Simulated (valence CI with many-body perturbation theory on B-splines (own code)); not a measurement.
## Rf LXXXIX: key properties

Level of theory: relativistic CI+MBPT: six valence electrons over a frozen Dirac-Fock core [Ne], a basis of 9 s, 9 p, 8 d, 6 f, 3 g, 1 h functions for each j, with the one-electron correlation potential Σ1, the two-electron term Σ2, the three-electron term Σ3, Breit, model QED; selected CI, second order for the rest, scaled by the run's own slope (own B-spline code, finite nucleus).

No measured spectrum was set against this ion. As an estimate, large intervals hold to a few tenths of a per cent, small ones and those within an open d or f shell to about a per cent. Among the levels kept, up to 1400 cm⁻¹ of a level comes from second order outside the variational space, and about a tenth of that is noise between levels of different J, which matters for small intervals.

Levels are named by their leading jj configuration (3d3/2^4 stands for four electrons in 3d with j = 3/2), which in mixed levels can hold well under half, so a name can repeat and another be missing.

Rates and lifetimes use the calculated energies. Strong lines usually hold to 10 to 20 %, long lifetimes can be off by a factor of two.

Task: What is the ground level?

Result: (3s^2 3p1/2^2 3p3/2^2) J=2, composition 67 % 3s2.3p4 3P + 33 % 3s2.3p4 1D, g = 1.308.

Task: Where does the other parity begin?

Result: At (3s^2 3p1/2^2 3p3/2 3d3/2) J=2, 367.5 eV.

Task: What is the ionisation energy?

Result: 13393 eV; NIST lists 13400 ± 300 eV (theoretical).

Task: How well does LS coupling describe the low levels?

Result: Among the lowest 20 levels the leading LS term, summed over configurations, holds 45 % on average. For single configurations the figures are 45 % in LS and 100 % in jj coupling. Terms mix most in the J = 2 level at 1166.7 eV, where the leading one holds 23 %.

Task: Among levels below 2737.5 eV, which E1 lines absorb most strongly from the ground level?

Result: to (3s^2 3p1/2 3p3/2^2 3d3/2) J=2 at 0.5199 nm, f = 0.432; to (3s^2 3p1/2 3p3/2^2 3d3/2) J=3 at 0.5238 nm, f = 0.368; to (3s^2 3p1/2 3p3/2^2 3d3/2) J=1 at 0.5126 nm, f = 0.205.

Task: What are the static dipole polarisabilities of the lowest levels?

Result: (3s^2 3p1/2^2 3p3/2^2) J=2 0.000548; (3s^2 3p1/2^2 3p3/2^2) J=0 0.000547 bohr³, of which the core gives 8.89e-06.

Task: Name the longest-lived excited levels whose lifetime is computed, and their main decay.

Result: (3s^2 3p1/2^2 3p3/2 3d3/2) J=0 at 382.5 eV lives 223 ms, mostly by M1 to (3s^2 3p1/2^2 3p3/2 3d3/2) J=1; (3s^2 3p1/2^2 3p3/2^2) J=0 at 31.1 eV lives 35.6 ms, mostly by E2 to (3s^2 3p1/2^2 3p3/2^2) J=2; (3s^2 3p1/2^2 3p3/2 3d5/2) J=4 at 756.8 eV lives 3.31 ns, mostly by M1 to (3s^2 3p1/2^2 3p3/2 3d3/2) J=3.

Time and hardware: the calculation behind this took 7.5 min (wall time) on one thread of Intel Xeon at 2.3 GHz. The host was shared with other jobs, which can slow a run.
